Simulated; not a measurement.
Kinetic energies: the exact non-interacting value of the Kohn-Sham orbitals and orbital-free approximations, in hartree. Species: Ra [Rn] 7s2; Sn2+ [Kr] 4d10 5s2; Se33+ 1s1; Sn3+ [Kr] 4d10 5s1. All-electron calculation, non-relativistic Kohn-Sham, PBE, spin-polarised, spherical densities, point nucleus. Program: a radial shooting solver on a logarithmic mesh with Libxc functionals. Every spin shell is full or empty, so the densities are truly spherical. Functionals are evaluated on that one density, not self-consistently.

functional	Ra	Sn2+	Se33+	Sn3+
exact	23093.3	6021.76	577.778	6020.70
Thomas-Fermi	22063	5703.4	530.21	5702.3
von Weizsacker	7916.3	2503.0	577.78	2503.2
TF + vW	29979	8206.4	1108.0	8205.5
TF + vW/9	22943	5981.5	594.41	5980.5
TF + vW/5	23646	6204.0	645.77	6203.0
APBEK	23108	6029.6	590.49	6028.5
revAPBEK	23138	6040.3	595.65	6039.2
Thakkar	22911	5987.8	592.52	5986.8
Pearson	22910	5966.9	564.95	5965.7
PG1	25856	6930.2	898.32	6929.6
DePristo-Kress	23051	6016.6	595.58	6015.5
Ernzerhof	22989	5998.2	617.36	5997.3

Time and hardware: 4 timed runs behind this took 0.08 to 0.45 s of wall time each, on one thread (processor not recorded).
